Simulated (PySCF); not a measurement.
Positional isomers: norbornane vinyl. Gas-phase values, no solvent. One relaxed conformer stands for each flexible species; it need not be the lowest. Strings in code marks are SMILES.

Quantity: electronic energy of isomers of C9H14 relative to `C=C[C@]12CC[C@H](CC1)C2` (C–C–C–C torsion 119°), in kJ/mol.

Level 1: B3LYP/3-21G // PBE0-D3(BJ)/def2-SVP (PySCF)
Level 2: B3LYP/6-311+G** // PBE0-D3(BJ)/def2-SVP (PySCF)
Level 3: PBE/6-31G* // PBE0-D3(BJ)/def2-SVP (PySCF)
Level 4: HF/STO-3G // PBE0-D3(BJ)/def2-SVP (PySCF)

```
species                                                level 2  level 3  level 4
-----------------------------------------------------  -------  -------  -------
`C=C[C@@H]1C[C@@H]2CC[C@H]1C2` (C–C–C–C torsion 128°)     5.20     5.41     7.01
`C=C[C@H]1[C@H]2CC[C@@H]1CC2` (C–C–C–C torsion 126°)      4.14     4.50     4.73
```

### Question
What does level 1 give for each?

### Answer

- `C=C[C@@H]1C[C@@H]2CC[C@H]1C2` (C–C–C–C torsion 128°): 4.83
- `C=C[C@H]1[C@H]2CC[C@@H]1CC2` (C–C–C–C torsion 126°): 2.68
